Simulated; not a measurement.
Intended: Cl2CrO2, triplet, at a GFN2-xTB geometry (such geometries of metal compounds can be far from the true shape) (the multiplicity is a formal guess), BLYP/STO-3G.

The input:
Input:
```yaml
crystal:
  periodic: [false, false, false]
  atoms:
    - {symbol: Cr, position: [0.62439214, -0.10751647, 0.20035128]}
    - {symbol: O, position_ang: [1.62636383, -0.63361943, -0.84736016]}
    - {symbol: O, position_ang: [0.95805984, 0.18859761, 1.67663485]}
    - {symbol: Cl, position_ang: [-0.73457986, 1.41277268, -0.65472730]}
    - {symbol: Cl, position_ang: [-1.36311429, -1.05156269, -0.01836848]}
basis:
  gaussian:
    orbitals: STO-3G
hamiltonian:
  xc: blyp
magnetization: {spin_polarized: true, initial_magnetization: 2}
```

The log (banner, timings and long lists left out):

```
Error: invalid value for `crystal.atoms`: an atom of a molecule in open space has symbol and position_ang alone
```

Question: Find the mistake and give the fix.

Answer: position was typed without its unit. The program stops before any SCF cycle: `Error: invalid value for 'crystal.atoms': an atom of a molecule in open space has symbol and position_ang alone`. Mend: position_ang.
```diff
   atoms:
-    - {symbol: Cr, position: [0.62439214, -0.10751647, 0.20035128]}
+    - {symbol: Cr, position_ang: [0.62439214, -0.10751647, 0.20035128]}
```
The mended run converges to -2092.30629 Eh.
